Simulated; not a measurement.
All-electron atom: Fr in [Rn] 7s0.5 7p0.5 (fractional occupations, a model configuration). All-electron calculation, scalar-relativistic Kohn-Sham, PBE, spin-polarised, spherical densities, point nucleus; open shells are filled with parallel spins first (spin-orbit coupling, left out, can overturn this in heavy ions). Program: a radial shooting solver on a logarithmic mesh with Libxc functionals.

Normalised radial functions P(r) = r R(r), r in bohr:

r	6s down
0.0009642	0.0484
0.001141	0.0541
0.00136	0.0605
0.001609	0.0670
0.001903	0.0738
0.002269	0.0811
0.002685	0.0881
0.003176	0.0947
0.003757	0.1005
0.00448	0.1053
0.005299	0.1079
0.006268	0.1077
0.007475	0.1034
0.008842	0.0945
0.01046	0.0798
0.01247	0.0573
0.01475	0.0286
0.01745	-0.0067
0.02081	-0.0489
0.02462	-0.0909
0.02912	-0.1290
0.03473	-0.1570
0.04108	-0.1635
0.0486	-0.1425
0.05795	-0.0863
0.06855	-0.0032
0.08109	0.0950
0.09669	0.1869
0.1144	0.2311
0.1353	0.2041
0.1601	0.0965
0.1909	-0.0770
0.2258	-0.2401
0.2671	-0.3244
0.3185	-0.2663
0.3767	-0.0694
0.4457	0.1969
0.5314	0.4249
0.6286	0.4802
0.7436	0.3265
0.8867	-0.0165
1.049	-0.4036
1.241	-0.7214
1.48	-0.8883
1.75	-0.8719
2.07	-0.7251
2.469	-0.5080
2.921	-0.3097
3.455	-0.1613
4.12	-0.0679
4.873	-0.0246
5.765	-0.0072
6.819	-0.0016
8.132	-0.0002
9.619	0.0000
11.38	0.0000
13.57	0.0000
16.05	0.0000
18.99	0.0000
22.64	0.0000
26.78	0.0000

6s down: eigenvalue -29.161 eV, 5 radial nodes at r = 0.0169, 0.0689, 0.177, 0.394, 0.880 bohr, <r> = 1.76 bohr, 90 % of the charge inside 2.53 bohr.

Time and hardware: the run behind this took 0.44 s of wall time on one thread (processor not recorded).
